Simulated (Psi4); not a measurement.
The aim was a calculation of C2HF5, triplet, at the geometry of the source list (a higher spin typed on purpose: for a closed-shell molecule this is an excited state) with CCSD/STO-3G (Psi4).

The Psi4 input:
```
memory 2 MB

molecule mol {
0 3
F     1.102200   -1.199300    0.674800
C     0.779900   -0.121000   -0.054700
F     1.418900    0.937000    0.466100
C    -0.748200    0.111400    0.004700
F    -1.192800    0.297900    1.238800
F    -1.077500    1.181400   -0.720600
F    -1.391400   -0.935900   -0.513700
H     1.108800   -0.271500   -1.095500
}

set {
  basis sto-3g
  reference uhf
}

energy('ccsd')
print_variables()
```

The log (banner, timings and long lists left out):

```
Traceback (most recent call last):
  File "psi4", line 357, in <module>
  File "site-packages/psi4/driver/inputparser.py", line 702, in process_input
  File "__init__.py", line 208, in sub
  File "site-packages/psi4/driver/inputparser.py", line 258, in process_memory_command
  File "site-packages/psi4/driver/p4util/util.py", line 215, in set_memory
psi4.driver.p4util.exceptions.ValidationError: set_memory(): Requested 1.91 MiB (2.0 MB); minimum 250 MiB (263 MB). Please, sir, I want some more.
```

### Question
Why isn't this the intended calculation, and what should change?

### Answer
The memory is far too small. The program stops before any SCF cycle: `psi4.driver.p4util.exceptions.ValidationError: set_memory(): Requested 1.91 MiB (2.0 MB); minimum 250 MiB (263 MB). Please, sir, I want some more.`. Mend: memory 2 GB.
```diff
-memory 2 MB
+memory 2 GB
```
The mended run converges to -565.35533 Eh.
